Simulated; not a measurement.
Neutral mendelevium, configuration [Xe] 4f14 5d10 5f13 6s1 6p6 7s2 6f1 (not the ground configuration).

Method: scalar-relativistic Kohn-Sham, PBE, spin-polarised, spherical densities, point nucleus; open shells are filled with parallel spins first (spin-orbit coupling, left out, can overturn this in heavy ions); computed with a radial shooting solver on a logarithmic mesh with Libxc functionals.

Energy parts (eV):
total: -970128.59
kinetic: 1199750.43
electron-nucleus: -2509653.96
Hartree: 355042.36
exchange-correlation: -15267.42

Orbitals (lengths in bohr, moments of r in powers of bohr; <r^-3> diverges for s and p1/2; r(max) is where P^2 peaks):
orbital  occ.  eigenvalue (eV)    <r^-3>    r(max)       <r^4>
1s up       1        -146704.4         -  0.006740   1.158e-07
1s down     1        -146704.3         -  0.006740   1.158e-07
2s up       1        -28471.50         -   0.04142  0.00001511
2s down     1        -28471.44         -   0.04142  0.00001511
2p up       3        -22705.60     71580   0.03660  0.00001547
2p down     3        -22705.54     71580   0.03660  0.00001547
3s up       1        -7400.932         -    0.1182   0.0005323
3s down     1        -7400.729         -    0.1182   0.0005323
3p up       3        -5836.213     18030    0.1237   0.0006938
3p down     3        -5835.999     18030    0.1237   0.0006938
3d up       5        -4686.440      1817    0.1016   0.0005441
3d down     5        -4686.260      1817    0.1016   0.0005441
4s up       1        -1990.049         -    0.2622     0.01028
4s down     1        -1989.871         -    0.2622     0.01028
4p up       3        -1481.937      4978    0.2855     0.01517
4p down     3        -1481.767      4978    0.2855     0.01517
4d up       5        -1043.761     465.4    0.2879     0.01860
4d down     5        -1043.571     465.4    0.2879     0.01859
4f up       7        -603.4613     107.6    0.2458     0.01867
4f down     7        -603.2201     107.6    0.2458     0.01866
5s up       1        -466.5369         -    0.5324      0.1657
5s down     1        -465.9498         -    0.5324      0.1654
5p up       3        -303.5342      1294    0.5984      0.2862
5p down     3        -302.8113      1296    0.5982      0.2852
5d up       5        -152.9920     101.7    0.6664      0.5486
5d down     5        -152.0706     102.0    0.6659      0.5457
5f up       7         -16.5535     12.61    0.8035       3.855
5f down     6         -15.4150     12.61    0.8014       4.064
6s up       1         -73.1722         -     1.113       3.922
6p up       3         -35.3196     197.8     1.358       10.86
6p down     3         -34.3279     193.3     1.363       11.28
6f up       1          -0.4725  0.001276     15.73      113100
7s up       1          -9.4454         -     2.835       209.0
7s down     1          -9.3326         -     2.855       215.9

The highest occupied level is 6f up at -0.472 eV. Spin moment in Bohr magnetons: 3.

Empty levels of this run are not shown, since the potential may be unsettled where no density lies.

Cost: the calculation behind this took 2.2 s of wall time on one thread (processor not recorded).
